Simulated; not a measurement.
`FC(F)(F)[SiH3]` + NH₃ → `NC(F)(F)[SiH3]` + H–F  (substitution at a C–F bond)

Calculated with an electronic-structure code (gas phase, PBE0-D4/def2-TZVP geometries, no zero-point term in ΔE). CCSD(T)/CBS is the MP2 limit (def2-TZVPP, def2-QZVPP) plus CCSD(T) − MP2 in def2-TZVPP, frozen cores. This one scheme is used for every species. Functionals use def2-TZVPP. HSE06 is defined as in plane-wave codes. One conformer a species, not always the lowest.

`FC(F)(F)[SiH3]`:

```xyz
8

F    -0.723    1.504    0.930
C    -0.829    0.433    0.123
F    -1.347    0.869   -1.039
F    -1.745   -0.383    0.677
Si    0.870   -0.454   -0.129
H     1.345   -0.887    1.204
H     0.635   -1.610   -1.024
H     1.794    0.527   -0.742
```

NH₃:

```xyz
4

N     0.260    0.096    0.053
H     0.244   -0.527   -0.746
H    -0.117   -0.419    0.839
H    -0.386    0.850   -0.146
```

`NC(F)(F)[SiH3]`:

Cartesian coordinates in Å:
```
N -0.625 -0.206 1.474
C -0.275 -0.683 0.183
F 0.561 -1.750 0.364
F -1.421 -1.156 -0.392
Si 0.563 0.546 -1.048
H 0.193 0.099 1.985
H -1.294 0.550 1.416
H 1.811 1.029 -0.403
H 0.861 -0.111 -2.343
H -0.374 1.682 -1.237
```

H–F:

Cartesian coordinates in Å:
```
F -0.172 -0.425 -0.041
H 0.172 0.425 0.041
```

```json
{"level": "HSE06", "ΔE (kJ/mol)": "11.2"}
{"level": "SCS-MP2/def2-QZVPP", "ΔE (kJ/mol)": "5.7"}
```

Task: What does CCSD(T)/CBS give? (An estimate is asked.)

Result: the program gave: +3.9 kJ/mol. The listed levels differ from it by 7.3, 1.8 kJ/mol.

Largest T1 diagnostic among the species: 0.013.

In def2-TZVPP, CCSD(T) changes the Hartree–Fock value by −16.4 kJ/mol (the triples alone add −1.6 kJ/mol) and MP2 changes it by −21.6 kJ/mol. The D4 term adds −6.1 kJ/mol with B3LYP and −3.3 kJ/mol with PBE0; it sums over pairs of atoms, weighted by their polarisabilities, and B3LYP, whose exchange is more repulsive, gets the larger term.

B3LYP here is the variant with VWN-RPA as its local correlation; programs differ in this.

CCSD(T)/CBS has its own doubt, a few kJ/mol and more with outer-core shells, so smaller differences from it don't rank the levels.

Wall-clock times of runs on species here (2 to 10 atoms): PBE0-D4/def2-TZVPP single point (4 runs), 0.15 to 2 s each on 2 to 4 threads; CCSD(T)/def2-QZVPP single point (2 runs), 0.75 to 10 s each on 2 threads; PBE0-D4/def2-TZVP relaxation (4 runs), 0.76 to 16 s each on 2 to 4 threads; MP2/def2-QZVPP single point (2 runs), 10 to 15 s each on 4 threads; PBE0-D4/def2-TZVP vibrational analysis (4 runs), 1.2 s to 1.9 min each on 2 to 4 threads; CCSD(T)/def2-TZVPP single point (4 runs), 0.25 s to 1.8 min each on 2 to 4 threads. They ran on AMD EPYC 7R13 or Arm Neoverse V2 (where recorded). Some hosts were shared, and the program was a development build.
